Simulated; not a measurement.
Reaction (isomerisation): `N=CB[SiH3]` → `C=NB[SiH3]`

Program: an electronic-structure code. Geometries: PBE0-D4/def2-TZVP. ΔE: electronic, gas phase. CCSD(T)/CBS is the MP2 limit (def2-TZVPP, def2-QZVPP) plus CCSD(T) − MP2 in def2-TZVPP, frozen cores. Functionals use def2-TZVPP. One conformer a species, not always the lowest.

| level | ΔE (kJ/mol) |
| --- | --- |
| PBE-D4 | -150.8 |
| B97M-V | -140.7 |
| ωB97M-V | -135.2 |
| revPBE | -145.3 |
| r2SCAN0 | -142.0 |
| LC-ωPBE | -136.0 |
| CCSD/def2-SVP | -141.1 |
| CCSD(T)/def2-TZVPP | -130.9 |

**Question.** What does CCSD(T)/CBS give? (Estimate.)

**Answer.** The program gave: -131.2 kJ/mol. The listed levels differ from it by -19.6, -9.5, -4.0, -14.1, -10.8, -4.8, -9.9, 0.3 kJ/mol.

Largest T1 diagnostic among the species: 0.017.

Leaving LDA and LC-ωPBE aside and taking each functional with its dispersion term where it has one, the values, not all of them listed here, spread over 20.7 kJ/mol, from PBE-D4 to ωB97X-V. LDA lies −16.9 kJ/mol from PBE without D4. In def2-TZVPP, CCSD(T) changes the Hartree–Fock value by −16.3 kJ/mol (the triples alone add −3.5 kJ/mol) and MP2 changes it by −20.2 kJ/mol.

CCSD(T)/CBS has its own doubt, a few kJ/mol and more with outer-core shells, so smaller differences from it don't rank the levels.

Wall-clock times of runs on species here (10 atoms): PBE0-D4/def2-TZVPP single point (2 runs), 4.7 to 5.5 s each; CCSD(T)/def2-SVP single point (2 runs), 6 to 8 s each; MP2/def2-QZVPP single point (2 runs), 29 to 45 s each; PBE0-D4/def2-TZVP vibrational analysis (2 runs), 3.7 to 4 min each. They ran on 2 threads of Arm Neoverse N1 or Intel Xeon Platinum 8259CL. The hosts were shared, and the program was a development build.
